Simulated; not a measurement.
Results of a calculation; reference values are marked as such.
Task: Level of theory: scalar-relativistic Kohn-Sham, LB94 model potential, spin-polarised, spherical densities, finite nucleus; open shells are filled with parallel spins first (spin-orbit coupling, left out, can overturn this in heavy ions); Fermi nuclear charge, rms radius of each element as measured or else 0.836 A^(1/3) + 0.57 fm (a radial shooting solver on a logarithmic mesh with Libxc functionals). Response by self-consistent Sternheimer equations with the Hartree and adiabatic LDA kernel, the relativistic mass of each level held fixed and spin-orbit coupling left out. For heavy and open-shell atoms this level of theory can miss by tens of per cent. Rank Es, Lu, Tl3+, Al, Am, U, Ta, Pr (NIST ground configurations) by static dipole polarisability, largest first.

Result: Pr 157.3, U 114.3, Am 102.9, Lu 87.91, Es 83.33, Ta 63.15, Al 57.23, Tl3+ 5.243 bohr^3.

Time and hardware: 8 timed runs behind this took 0.55 to 5.8 s of wall time each (median 2.3 s), on one thread (processor not recorded).
